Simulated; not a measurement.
`O[SiH2][AsH2]` + `COC1=NC1` → `O[SiH2]C1=NC1` + `CO[AsH2]`  (formal exchange of groups at the Si–As bond)

Gas-phase electronic energies from the program, PBE0-D4/def2-TZVP geometries. CBS: MP2 limit from def2 TZ/QZ plus the TZ coupled-cluster correction, frozen cores. Functionals use def2-TZVPP. For As outer-core shells are correlated without core-valence functions, which leaves a few kJ/mol of doubt a bond. Scalar relativity is left out up to krypton. One conformer a species, not always the lowest.

`O[SiH2][AsH2]`:

```xyz
8

O    -0.147    1.024    1.485
Si    0.453    0.341    0.107
As   -0.746   -1.666   -0.163
H     0.157    1.904    1.714
H     0.314    1.276   -1.044
H     1.898    0.004    0.245
H    -0.030   -1.925   -1.484
H    -1.899   -0.958   -0.860
```

`COC1=NC1`:

Cartesian coordinates in Å:
```
C 1.201 1.154 -0.546
O -0.079 0.984 0.077
C -0.431 -0.268 0.201
N -0.037 -1.428 -0.038
C -1.414 -1.193 0.649
H 1.376 2.226 -0.586
H 1.975 0.663 0.047
H 1.189 0.730 -1.551
H -2.296 -1.401 0.048
H -1.485 -1.466 1.699
```

`O[SiH2]C1=NC1`:

```xyz
10

O     0.928   -1.792   -1.368
Si    1.133   -0.684   -0.181
C    -0.405    0.336    0.050
N    -1.598    0.389   -0.343
C    -1.178    1.407    0.676
H     0.101   -2.276   -1.402
H     2.245    0.201   -0.587
H     1.413   -1.293    1.146
H    -1.069    2.430    0.328
H    -1.570    1.284    1.681
```

`CO[AsH2]`:

```xyz
8

C    -0.378   -0.837   -0.408
O     0.041    0.372   -0.991
As    0.668    1.650    0.085
H    -1.201   -0.680    0.301
H     0.443   -1.336    0.122
H    -0.727   -1.491   -1.212
H     1.583    0.759    0.942
H    -0.429    1.563    1.160
```

```json
{"level": "B2PLYP", "ΔE (eV)": "0.09"}
{"level": "PBE", "ΔE (eV)": "0.27"}
{"level": "PBE0", "ΔE (eV)": "0.28"}
{"level": "MP2/def2-TZVPP", "ΔE (eV)": "0.08"}
```

Q: What does CCSD(T)/CBS give? (Estimate.)

A: The calculation gave: +0.08 eV. The listed levels differ from it by 0.01, 0.19, 0.20, 0.00 eV.

Largest T1 diagnostic among the species: 0.013.

CCSD(T)/CBS has its own doubt, a few kJ/mol and more with outer-core shells, so smaller differences from it don't rank the levels.

Wall-clock times of runs on species here (8 to 10 atoms): PBE0-D4/def2-TZVPP single point (4 runs), 2.3 to 3.3 s each on 2 to 4 threads; PBE0-D4/def2-TZVP relaxation (4 runs), 17 to 34 s each on 2 to 4 threads; CCSD(T)/def2-TZVPP single point (4 runs), 51 s to 2.9 min each on 2 to 4 threads; PBE0-D4/def2-TZVP vibrational analysis (3 runs), 78 s to 3 min each on 2 threads. They ran on AMD EPYC 7B13 or Arm Neoverse V1 (where recorded). Some hosts were shared, so the times are rough. The program was a development build.
